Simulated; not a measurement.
Results of a calculation; reference values are marked as such.
Zr I, configuration [Kr] 4d2 5s2. Level of theory: scalar-relativistic Kohn-Sham, PBE, spin-polarised, spherical densities, point nucleus; open shells are filled with parallel spins first (spin-orbit coupling, left out, can overturn this in heavy ions) (a radial shooting solver on a logarithmic mesh with Libxc functionals).

Normalised radial functions P(r) = r R(r), r in bohr:

```
   r/bohr * 4p up, o 5s down (the largest magnitude, 0.934, reaches the edge; | marks zero, & curves that meet)
  0.00125                             &
 0.001681                             &
 0.002242                             *o
 0.003014                             *o
  0.00402                             *o
 0.005405                             *o
 0.007267                             *o
 0.009693                             |*o
  0.01303                             |*o
  0.01738                             | &
  0.02337                             | o*
  0.03142                             |o  *
   0.0419                             o     *
  0.05634                            o|       *
  0.07514                           o |        *
    0.101                          o  |       *
   0.1358                          o  |    *
   0.1812                           * o
   0.2436                   *         |  o
   0.3249               *             |    o
   0.4368                  *          |  o
   0.5872                           o | *
   0.7832                      o      |                *
    1.053                      o      |                          *
    1.404                            o|                         *
    1.888                             |       o        *
    2.539                             |       *      o
    3.386                             | *             o
    4.552                             *            o
    6.072                             *      o
    8.163                             *  o
    10.97                             *o
```

4p up: eigenvalue -32.852 eV, 2 radial nodes at r = 0.170, 0.565 bohr, <r> = 1.37 bohr, 90 % of the charge inside 2.04 bohr. 5s down: eigenvalue -4.047 eV, 4 radial nodes at r = 0.0471, 0.190, 0.535, 1.47 bohr, <r> = 3.83 bohr, 90 % of the charge inside 5.72 bohr.

Cost: the run behind this took 0.21 s (wall time) on one thread (processor not recorded).
